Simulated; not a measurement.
A set of 12 reactions (ligand exchange), with CCSD(T)/CBS values in kJ/mol:

```
                                                                                   reaction      ΔE
                                 `C[O][GeH2][CH3]` + `N=CO` → `[CH3][GeH2]/[N]=C\O` + CH₃OH    31.2
                             `O[SiH](I)[SiH2]F` + `O[SiH3]` → `F[SiH2]O[SiH3]` + `O[SiH2]I`  -142.8
                        `CO[SiH2][SiH2]N` + `N[SiH](O)O` → `N[SiH2]O[SiH](N)O` + `CO[SiH3]`  -143.2
                                                           `BBCCCl` + HBr → `BBBr` + `CCCl`   -89.8
                                       `[F][GeH2][GaH2]` + H₂S → `[F][GeH2][SH]` + `[GaH3]`   -17.3
`[NH2][GeH2][Si](N)(F)F` + `[NH2][GeH2][NH2]` → `[NH2][GeH2][NH][GeH2][NH2]` + `N[SiH](F)F`   -32.1
       `F[SiH]([SiH3])[CH2][AlH2]` + `CC(=N)Cl` → `C/C(Cl)=N\[SiH3]` + `F[SiH2][CH2][AlH2]`   -32.0
                `O=C=[N][Hf]([OH])([OH])[OH]` + NH₃ → `[NH2][Hf]([OH])([OH])[OH]` + `N=C=O`    87.1
                                        `C=[CH][SnH2][Cl]` + HBr → `[Cl][SnH2][Br]` + `C=C`  -116.5
                            `[NH2][GeH2][Si](N)(F)F` + H–F → `N[Si](F)(F)F` + `[NH2][GeH3]`  -152.5
                                  `C=N[SiH2]N` + `N[SiH](O)O` → `N[SiH2]O[SiH](N)O` + `C=N`   -83.2
         `OC(O)(F)O[SiH3]` + `C[O][In]([OH])[OH]` → `C[O][In]([OH])[O][SiH3]` + `OC(O)(O)F`   -16.7
```

Gas-phase electronic energies from the program, PBE0-D4/def2-TZVP geometries. CCSD(T)/CBS adds triple-zeta CCSD(T) − MP2 to the extrapolated MP2 energy (def2 sets, frozen cores). This one scheme is used for every species. Double bonds are as drawn, so ΔE can hold a change between cis and trans. Functionals use def2-TZVPP. B3LYP here is the variant with VWN-RPA as its local correlation; programs differ in this. Elements past krypton have def2 core potentials. For Br, Ga, Ge, Hf, I, In, Sn outer-core shells are correlated without core-valence functions, which leaves a few kJ/mol of doubt a bond. Scalar relativity is left out up to krypton. One conformer a species, not always the lowest.

Give the mean, mean absolute and largest difference (level minus CCSD(T)/CBS, kJ/mol) for: PBE-D4, r2SCAN-D4, PBE0-D4, B3LYP-D4, ωB97X-V, ωB97M-V, B2PLYP, r2SCAN, PBE0, B3LYP, HF/def2-TZVPP, SCS-MP2/def2-TZVPP, CCSD/def2-TZVPP, MP2/def2-QZVPP. (An estimate is asked.)

Computed: 
| level | mean | mean absolute | largest |
| --- | --- | --- | --- |
| PBE-D4 | 11.3 | 13.1 | 28.6 |
| r2SCAN-D4 | 1.9 | 4.3 | 9.8 |
| PBE0-D4 | 7.0 | 7.9 | 18.1 |
| B3LYP-D4 | 1.7 | 3.1 | 8.7 |
| ωB97X-V | 1.4 | 2.7 | 5.6 |
| ωB97M-V | -0.1 | 2.8 | 6.5 |
| B2PLYP | -1.5 | 3.7 | -10.6 |
| r2SCAN | 1.8 | 4.7 | 10.6 |
| PBE0 | 6.6 | 7.8 | 18.9 |
| B3LYP | 1.1 | 5.5 | 12.1 |
| HF/def2-TZVPP | -11.8 | 16.6 | -38.7 |
| SCS-MP2/def2-TZVPP | -4.7 | 7.0 | -15.4 |
| CCSD/def2-TZVPP | -1.4 | 3.8 | -8.9 |
| MP2/def2-QZVPP | -3.6 | 5.0 | -12.0 |

The largest T1 diagnostic in the set is 0.018, for `N=C=O` (customary mark 0.02).

CCSD(T)/CBS is a level of theory with its own doubt, and the functionals carry their triple-zeta basis error, so these figures describe this set and don't rank the functionals.

Wall-clock times of runs on species here (2 to 14 atoms): PBE-D4/def2-TZVPP single point (44 runs), 0.2 to 12 s each on 2 to 4 threads, plus one NVIDIA H100 GPU for 3 of the runs; B3LYP-D4/def2-TZVPP single point (44 runs), 0.25 to 18 s each on 2 to 4 threads, plus one NVIDIA H100 GPU for 3 of the runs; B97M-V/def2-TZVPP single point (34 runs), 0.45 to 25 s each on 2 to 4 threads; CCSD(T)/def2-QZVPP single point (14 runs), 0.75 s to 9.2 min each on 2 threads, plus one NVIDIA H100 GPU for 5 of the runs; CCSD(T)/def2-TZVPP single point (44 runs), 0.25 s to 6.6 min each on 2 to 4 threads, plus one NVIDIA H100 GPU for 10 of the runs; PBE0-D4/def2-TZVP vibrational analysis (33 runs), 1.2 s to 4.1 min each on 2 to 4 threads. They ran on various AMD EPYC, Arm Neoverse and Intel Xeon processors (where recorded). Some hosts and some GPUs were shared, so the times are rough. The program was a development build.
